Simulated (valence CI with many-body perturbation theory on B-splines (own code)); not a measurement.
E1 transitions of Db+

Method: valence CI with perturbative core correlation (CI+MBPT): four valence electrons over a frozen Dirac-Fock core [Rn] 5f14, a basis of 7 s, 7 p, 8 d, 6 f, 4 g, 1 h functions for each j, with the one-electron correlation potential Σ1 (screened to all orders), the two-electron term Σ2, the three-electron term Σ3, Breit, model QED; selected single and double excitations, second order for the rest, scaled by the run's own slope (own B-spline code, finite nucleus).

For open d shells near neutrality this method errs by about 400 cm⁻¹ on average, and by 1,000 to 3,000 in the worst levels. Among the levels kept, up to 400 cm⁻¹ of a level comes from second order outside the variational space, and about a tenth of that is noise between levels of different J, which matters for small intervals.

Lines 101 to 150 of 574 in falling wavelength, among levels below 78872 cm⁻¹, chosen from the strongest by gf and those to the six lowest levels. Wavelengths and rates use the calculated energies, so an error of 400 cm⁻¹ moves a line at 3144 Å by 1.3 % and its rate by three times that or more. Electric multipoles are in the length gauge, E1 and E2 with the static RPA response of the core. Weak lines are less certain than strong ones. Lines between different terms over intervals too small for the method are left out, as are lines whose strength nearly cancels. Where a level lies close to another of its J and parity, the split of strength between their lines is uncertain. The highest levels of a list are the least certain.

Names give the largest LS component (configuration and term), which can be under half, so a name can repeat, a term be missing and a line seem to break the LS rules; names also repeat where a configuration has a term twice. Letters in brackets count levels of one name in rising energy.

```
λ vac (Å)              Upper              Lower   A (s⁻¹)  S (a.u.) with core polarisation  S without
     3144      6d²7s7p ³S°_1     6d³7s ³P_2 [a]  3.23e+07                         1.49e+00   1.67e+00
     3137  6d7s²7p ³F°_3 [b]         6d³7s ⁵F_3  1.21e+07                         1.29e+00   1.55e+00
     3134      6d²7s7p ⁵G°_4        6d²7s² ³F_3  1.53e+07                         2.09e+00   2.73e+00
     3131       6d²7s8s ⁵F_2  6d²7s7p ³G°_3 [a]  2.80e+07                         2.12e+00   2.07e+00
     3121  6d²7s7p ³F°_4 [b]         6d³7s ³G_4  1.06e+07                         1.44e+00   1.83e+00
     3118  6d²7s7p ³F°_3 [a]         6d³7s ³G_4  1.54e+07                         1.61e+00   1.84e+00
     3116  6d²7s7p ³G°_4 [b]     6d³7s ³H_5 [a]  6.22e+07                         8.36e+00   9.56e+00
     3109  6d²7s7p ³D°_3 [a]     6d³7s ³F_3 [a]  2.36e+07                         2.45e+00   2.79e+00
     3107  6d²7s7p ⁵S°_2 [b]         6d³7s ⁵P_2  3.76e+07                         2.78e+00   3.32e+00
     3107  6d²7s7p ⁵D°_1 [a]         6d³7s ⁵F_1  2.66e+07                         1.18e+00   1.46e+00
     3092        6d³7p ⁵F°_2     6d³7s ³F_3 [b]  1.88e+07                         1.37e+00   1.51e+00
     3092  6d²7s7p ⁵D°_2 [a]         6d³7s ⁵F_2  3.25e+07                         2.37e+00   2.88e+00
     3091  6d²7s7p ⁵D°_3 [a]     6d³7s ⁵F_4 [a]  4.82e+07                         4.92e+00   5.79e+00
     3082  6d²7s7p ³G°_3 [e]         6d³7s ³H_4  4.19e+07                         4.24e+00   4.89e+00
     3080        6d³7p ³I°_5     6d³7s ³H_5 [b]  1.15e+07                         1.82e+00   2.03e+00
     3079  6d²7s7p ³G°_5 [b]         6d³7s ¹H_5  9.52e+06                         1.51e+00   1.81e+00
     3075  6d²7s7p ³F°_2 [f]         6d³7s ¹F_3  4.67e+07                         3.35e+00   3.82e+00
     3068  6d²7s7p ³F°_2 [c]         6d³7s ⁵P_3  3.51e+07                         2.50e+00   2.92e+00
     3066       6d7s7p² ⁵F_1      6d²7s7p ⁵F°_1  7.88e+07                         3.36e+00   4.57e+00
     3062  6d²7s7p ³G°_5 [a]         6d³7s ³H_6  1.09e+08                         1.69e+01   1.93e+01
     3056      6d²7s7p ³P°_2     6d³7s ³F_3 [a]  2.81e+07                         1.98e+00   2.25e+00
     3045        6d³7p ³I°_6         6d³7s ¹H_5  1.77e+07                         3.21e+00   4.08e+00
     3043       6d²7s8s ⁵F_3  6d²7s7p ⁵D°_4 [a]  3.83e+07                         3.73e+00   3.62e+00
     3030  6d²7s7p ³F°_4 [b]         6d³7s ³G_3  1.17e+07                         1.45e+00   1.81e+00
     3028  6d²7s7p ³F°_4 [d]         6d³7s ¹H_5  3.27e+07                         4.03e+00   4.59e+00
     3024        6d³7p ³I°_5     6d³7s ³F_4 [a]  1.36e+07                         2.04e+00   2.59e+00
     3022  6d²7s7p ³D°_2 [c]     6d³7s ³P_1 [b]  3.42e+07                         2.33e+00   2.70e+00
     3017  6d²7s7p ³D°_3 [c]     6d³7s ³F_4 [b]  1.45e+07                         1.38e+00   1.57e+00
     3010        6d³7p ³G°_4           6d⁴ ⁵D_3  1.16e+07                         1.40e+00   1.66e+00
     3003    6d³7p ⁵G°_5 [a]     6d³7s ³H_5 [b]  1.99e+07                         2.93e+00   3.39e+00
     3002  6d²7s7p ⁵G°_5 [a]        6d²7s² ³F_4  2.74e+07                         4.02e+00   5.19e+00
     3001        6d³7p ⁵P°_2     6d³7s ³F_2 [b]  2.66e+07                         1.77e+00   2.10e+00
     2993  6d²7s7p ³D°_3 [a]         6d³7s ³H_4  1.61e+07                         1.49e+00   1.69e+00
     2985  6d²7s7p ³F°_3 [b]         6d³7s ³G_4  6.45e+07                         5.93e+00   6.93e+00
     2973  6d²7s7p ³G°_3 [b]         6d³7s ⁵F_3  1.91e+07                         1.73e+00   2.08e+00
     2964  6d²7s7p ³G°_4 [d]     6d³7s ³H_5 [b]  5.98e+07                         6.92e+00   8.07e+00
     2961      6d7s²7p ³F°_4     6d³7s ⁵F_4 [b]  3.39e+07                         3.91e+00   4.65e+00
     2961  6d²7s7p ³D°_2 [b]     6d³7s ³D_3 [a]  5.16e+07                         3.31e+00   3.86e+00
     2959      6d²7s7p ⁵P°_2         6d³7s ⁵P_3  5.03e+07                         3.21e+00   3.68e+00
     2959  6d²7s7p ³G°_3 [a]        6d²7s² ³F_4  3.53e+07                         3.16e+00   3.88e+00
     2958      6d²7s7p ⁵P°_2     6d³7s ³F_2 [a]  1.92e+07                         1.23e+00   1.44e+00
     2958  6d²7s7p ⁵D°_1 [a]        6d²7s² ³P_1  1.99e+07                         7.62e-01   9.76e-01
     2955    6d³7p ⁵D°_1 [d]     6d³7s ³F_2 [b]  5.89e+07                         2.25e+00   2.50e+00
     2950       6d7s7p² ⁵F_2      6d²7s7p ⁵F°_2  6.47e+07                         4.10e+00   5.57e+00
     2948  6d²7s7p ⁵P°_1 [a]         6d³7s ⁵F_1  1.52e+07                         5.76e-01   7.60e-01
     2947  6d²7s7p ³D°_2 [c]     6d³7s ³P_2 [a]  2.88e+07                         1.82e+00   2.23e+00
     2932       6d7s7p² ⁵F_2      6d²7s7p ⁵F°_1  3.70e+07                         2.30e+00   3.04e+00
     2930  6d²7s7p ³F°_3 [e]     6d³7s ³F_4 [b]  7.61e+07                         6.61e+00   7.64e+00
     2929  6d²7s7p ³D°_3 [b]     6d³7s ³F_4 [a]  2.14e+07                         1.86e+00   2.20e+00
     2925       6d²7s8s ⁵F_2  6d7s²7p ³F°_3 [a]  2.21e+07                         1.37e+00   1.32e+00
```

The run behind this took 6.7 min on one thread of Intel Xeon at 2.3 GHz. The host was shared with other jobs.
